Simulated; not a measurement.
PBE against CCSD(T) for [InCl]+. Each level is taken at its own relaxed geometries (where no basis is named, def2-TZVP with def2 ECPs; correlated levels with the program's default frozen cores; DFT functionals carry a dispersion term only where D3 is named).

The structure compared is the lowest at CCSD(T) among those that both levels reach and that pass the checks made (modes over 15 cm⁻¹, clear bonding, no singlet with degenerate open orbitals and, where defined, T1 under 0.022 for singlets or 0.03 for open shells and <S²> within 0.1 of the pure value). Its geometry at CCSD(T):

```xyz
2

In    -0.7057    -0.6167    -0.6660
Cl     0.7057     0.6167     0.6660
```
Charge +1, spin multiplicity 2.

```tsv
quantity	PBE	r2SCAN	PBE0	CCSD(T)	PBE − CCSD(T)
mean Cl–In bond of the doublet (Å)	2.332	2.290	2.297	2.299	+0.032
highest mode of the doublet (cm⁻¹)	311	348	336	340	-29
```

Open shells are unrestricted. CCSD(T) started from a stationary point reached with PBE0/def2-TZVP with def2 ECPs. Multiplicity 4 is left out (unconverged or unlike at the two levels, or too high above the lowest end found). The multiplicity alone is fixed; the levels may sit in different spatial states. 

CCSD(T) is a level with limits of its own, so these are differences from it and not errors. Differences are taken before rounding.
Like structures have the same bonds, angles within 12° and torsions within 30°; open shells and d-metal species must also agree within 0.045 Å and 12 % in the top mode, and such a diatomic may not be both longer by over 0.015 Å and stiffer by over 3 % at one level, to screen out the grossest mismatches of electronic state.
Spin–orbit coupling is left out, which matters for heavy atoms.
CCSD(T): Frozen orbitals beyond the core potentials: 9.
Bonds are judged by distance (1.2 times the sum of covalent radii, 1.32 for bridging hydrogen, 1.5 where pieces are held stiffly; atoms across a flat four-ring of two O, N, S or halogen bridges, and doubly bridged s-block atoms, are not joined).
